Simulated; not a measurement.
Th44+, 46 electrons, occupied as [Kr] 4d10. Calculated with a radial shooting solver on a logarithmic mesh with Libxc functionals: scalar-relativistic Kohn-Sham, exchange-only LDA, spin-polarised, spherical densities, point nucleus.

Unscreened Slater integrals over Kohn-Sham orbitals (cm^-1). They are taken over the spin-up orbitals.

| integral | value |
|---|---|
| F0(4d,4d) | 598110 |
| F2(4d,4d) | 304360 |
| F4(4d,4d) | 207220 |
| F0(4d,4p) | 597550 |
| F2(4d,4p) | 305610 |
| G1(4d,4p) | 380270 |
| G3(4d,4p) | 243490 |
| F0(4d,4s) | 612450 |
| G2(4d,4s) | 305190 |
| F0(4d,3d) | 767430 |
| F2(4d,3d) | 226180 |
| F4(4d,3d) | 113590 |
| G0(4d,3d) | 70992 |
| G2(4d,3d) | 91165 |
| G4(4d,3d) | 72059 |
| F0(4p,4p) | 598690 |
| F2(4p,4p) | 311240 |
| F0(4p,4s) | 613250 |
| G1(4p,4s) | 411210 |
| F0(4p,3d) | 759860 |
| F2(4p,3d) | 217010 |
| G1(4p,3d) | 69557 |
| G3(4p,3d) | 70536 |
| F0(4s,4s) | 629600 |
| F0(4s,3d) | 788560 |
| G2(4s,3d) | 75614 |
| F0(3d,3d) | 1410300 |
| F2(3d,3d) | 721530 |
| F4(3d,3d) | 464920 |

Cost: the run behind this needed 0.21 s of wall time on one thread (processor not recorded).
